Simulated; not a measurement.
One start relaxed at several levels (unnamed code in def2-TZVP; no orbitals frozen; r2SCANh unrestricted, CAM-B3LYP unrestricted, MP2 restricted, CCSD(T) restricted): BeH2, multiplicity 1.

```xyz
3

Be    -0.0123     0.0156     0.0292
H      0.5171    -0.7031     0.9073
H     -0.5048     0.6875    -0.9366
```
Charge 0, spin multiplicity 1.

MP2 started from a stationary point reached with r2SCANh/def2-TZVP; CCSD(T) started from a stationary point reached with r2SCANh/def2-TZVP. Bonds are judged by distance (1.2 times the sum of covalent radii, 1.32 for bridging hydrogen, 1.5 where pieces are held stiffly; atoms across a flat four-ring of two O, N, S or halogen bridges, and doubly bridged s-block atoms, are not joined).

```json
[
 {"level": "r2SCANh", "first stationary point": "minimum", "lowering from it (kcal/mol)": "0.0", "final structure": "same bonds, linear", "point group": "D∞h", "Be–H bonds (Å)": "1.336", "lowest mode (cm⁻¹)": "713", "rough cost (core-s, shared machine)": "8"},
 {"level": "CAM-B3LYP", "first stationary point": "minimum", "lowering from it (kcal/mol)": "0.0", "final structure": "same bonds, linear", "point group": "D∞h", "Be–H bonds (Å)": "1.330", "lowest mode (cm⁻¹)": "727", "rough cost (core-s, shared machine)": "6"},
 {"level": "MP2", "first stationary point": "minimum", "lowering from it (kcal/mol)": "0.0", "final structure": "same bonds, linear", "point group": "D∞h", "Be–H bonds (Å)": "1.331", "lowest mode (cm⁻¹)": "695", "rough cost (core-s, shared machine)": "4 (from a pre-relaxed start)"},
 {"level": "CCSD(T)", "first stationary point": "minimum", "lowering from it (kcal/mol)": "0.0", "final structure": "same bonds, linear", "point group": "D∞h", "Be–H bonds (Å)": "1.333", "lowest mode (cm⁻¹)": "663", "rough cost (core-s, shared machine)": "8 (from a pre-relaxed start)"}
]
```

No other multiplicity that converged ends lower.
r2SCANh, CAM-B3LYP: At the end point <S²> = 0.00.
